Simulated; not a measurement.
Reactions of CH$_{5}$GeN (`C=[N][GeH3]`).

Isolated molecules relaxed with PBE0-D4/def2-TZVP; ΔE leaves out vibrations. CCSD(T)/CBS is the MP2 limit (def2-TZVPP, def2-QZVPP) plus CCSD(T) − MP2 in def2-TZVPP, frozen cores. This one scheme is used for every species. DFT in def2-TZVPP. For Ge outer-core shells are correlated without core-valence functions, which leaves a few kJ/mol of doubt a bond. Scalar relativity is left out up to krypton. Each species was taken in one conformer, which may not be the lowest.

```csv
reaction,B2PLYP (eV),ωB97X-V (eV),PBE-D4 (eV),MP2/CBS(def2) (eV),CCSD(T)/CBS(def2) (eV)
`C=[N][GeH3]` + `NCS` → `SC[NH][GeH3]` + `C=N`,-0.11,-0.13,-0.14,-0.14,-0.15
`C=[N][GeH3]` + `CSS` → `CS[S][GeH3]` + `C=N`,-0.48,-0.49,-0.55,-0.54,-0.53
`C=[N][GeH3]` + `C=NC` → `C/N=[CH]\[GeH3]` + `C=N`,0.27,0.24,0.17,0.25,0.21
`C=[N][GeH3]` + `O[SiH2]S` → `O[SiH2][S][GeH3]` + `C=N`,-0.46,-0.50,-0.53,-0.54,-0.53
`C=[N][GeH3]` + `[Cl][AlH][Cl]` → `[Cl][Al]([Cl])[GeH3]` + `C=N`,-0.34,-0.35,-0.48,-0.32,-0.39
```

Largest T1 diagnostic: 0.013, for `C=[N][GeH3]`.

Wall times of runs on species here (4 to 11 atoms): PBE-D4/def2-TZVPP single point (12 runs), 0.8 to 3.9 s each; PBE0-D4/def2-TZVP vibrational analysis (9 runs), 11 s to 2.3 min each. They ran on 2 to 4 threads of various AMD EPYC, Arm Neoverse and Intel Xeon processors (where recorded). Some hosts were shared, and the program was a development build.
